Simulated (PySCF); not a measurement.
CH4AlClOSe, SMILES C[O][Al]([SeH])[Cl].

Geometry optimised at ωB97X-D3(BJ)/def2-SVP. Other conformers were not sampled.

Two levels are set side by side: PBE/def2-TZVP (PySCF) and HF/def2-TZVP (PySCF). Same geometry, gas phase. Differences are taken from unrounded values.

| quantity | HF |
|---|---|
| orbital gap (eV) | 12.37 |
| highest occupied level (eV) | -10.05 |
| lowest empty level (eV) | 2.32 |
| dipole moment (D) | 0.92 |
| mean polarisability (bohr³) | 70.9 |

Task: What does PBE give, and how far is it from HF? (The exact figures need the calculation; the answer reports its results.)

Result: 
```
quantity                       PBE  PBE minus HF
---------------------------  -----  ------------
orbital gap (eV)              4.81         -7.56
highest occupied level (eV)  -6.36          3.69
lowest empty level (eV)      -1.55         -3.86
dipole moment (D)             0.71         -0.21
mean polarisability (bohr³)   81.0          10.0
```

PBE's occupied levels lie high since its potential decays too fast outside the molecule; exact exchange lowers them and widens the gap. Loosely held outer electrons make PBE densities more polarisable. Differences between two approximate levels are no errors against the true value.

Rough cost on one machine, each run with all the roots and properties that it gave: HF against PBE about 1/2.
